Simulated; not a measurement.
Reactions of `C[SiH2][SiH](N)Cl`.

Program: an electronic-structure code. Geometries: PBE0-D4/def2-TZVP. ΔE: electronic, gas phase. CCSD(T)/CBS adds triple-zeta CCSD(T) − MP2 to the extrapolated MP2 energy (def2 sets, frozen cores). This one scheme is used for every species. DFT in def2-TZVPP. B3LYP here is the variant with VWN-RPA as its local correlation; programs differ in this. Triplets are unrestricted, without spin–orbit coupling. For Ge outer-core shells are correlated without core-valence functions, which leaves a few kJ/mol of doubt a bond. Scalar relativity is left out up to krypton. Each species was taken in one conformer, which may not be the lowest.

| reaction | B2PLYP (kJ/mol) | B3LYP-D4 (kJ/mol) | CCSD/CBS(def2) (kJ/mol) | CCSD(T)/CBS(def2) (kJ/mol) |
| --- | --- | --- | --- | --- |
| `C[SiH2][SiH](N)Cl` → `C[SiH3]` + `N[Si]Cl` | 108 | 114 | 121 | 123 |
| `C[SiH2][SiH](N)Cl` + H₂ → `C[SiH2][SiH2]Cl` + NH₃ | 38 | 42 | 37 | 41 |
| `C[SiH2][SiH](N)Cl` + `CC[SiH2]N` → `C[SiH2]C` + `N[SiH2]C[SiH](N)Cl` | -80 | -81 | -82 | -84 |
| `C[SiH2][SiH](N)Cl` + `N[SiH2]O[SiH](N)Cl` → `C[SiH2][SiH2]N` + `N[SiH2]O[Si](N)(Cl)Cl` | 13 | 13 | 12 | 12 |
| `C[SiH2][SiH](N)Cl` + `[OH][GeH2][GeH3]` → `C[SiH2][GeH2][OH]` + `N[SiH](Cl)[GeH3]` | 1 | 2 | 0 | 0 |
| `C[SiH2][SiH](N)Cl` → `[CH2]` (triplet) + `N[SiH]([SiH3])Cl` | 466 | 469 | 465 | 477 |
| `C[SiH2][SiH](N)Cl` → `C[SiH](N)Cl` + `[SiH2]` | 215 | 221 | 216 | 222 |
| `C[SiH2][SiH](N)Cl` + H₂O → `C[SiH2][SiH](O)Cl` + NH₃ | -41 | -39 | -37 | -36 |
| `C[SiH2][SiH](N)Cl` → `C[SiH2]Cl` + `N[SiH]` | 151 | 159 | 160 | 163 |
| `C[SiH2][SiH](N)Cl` + `OB(Cl)Cl` → `COB(Cl)Cl` + `N[SiH]([SiH3])Cl` | 88 | 86 | 92 | 92 |

Largest T1 diagnostic: 0.015, for `N[SiH]`.

Wall-clock times of runs on species here (2 to 15 atoms): PBE0-D4/def2-TZVPP single point (25 runs), 0.05 to 11 s each on 2 to 4 threads, plus one NVIDIA H100 GPU for 3 of the runs; PBE0-D4/def2-TZVP vibrational analysis (21 runs), 0.15 s to 7.8 min each on 2 to 4 threads, plus one NVIDIA H100 GPU for one of the runs. They ran on various AMD EPYC, Arm Neoverse and Intel Xeon processors (where recorded). Some hosts and some GPUs were shared, and the program was a development build.
